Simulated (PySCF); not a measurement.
**Po: excitation energy**

Po [Xe] 4f14 5d10 6s2 6p4 (3P) → Po [Xe] 4f14 5d10 6s1 6p5 (3P), as a difference of total energies. Computed with PySCF 2.14 in def2-TZVPPD with the def2 core potential (60 electrons) (7s6p4d2f, 59 functions), with a scalar-relativistic core potential. Correlated levels: valence: 5s2 5p6 5d10 frozen. The calculations carry no spin-orbit coupling.

| method | excitation energy (eV) |
| --- | --- |
| UHF | 11.918 |
| MP2 (valence) | 11.157 |
| SCS-MP2 (valence) | 11.041 |
| CCSD (valence) | 8.931 |
| CCSD(T) (valence) | 2.082 |

Question: How much does correlation contribute at CCSD(T) (valence)?

Answer: 2.082 − (11.918) = -9.836 eV, measured against UHF.

Spin-orbit coupling is strong in these open shells (close to jj coupling). The scalar numbers leave it out and a first-order estimate fails, so it can dominate the gap to the real levels.

The upper state lies above the first ionisation limit, where it may autoionise and the basis confines it.

The coupled-cluster amplitudes are large for the upper state (T1 above 0.03 or a double amplitude above 0.15), so a single reference is strained.
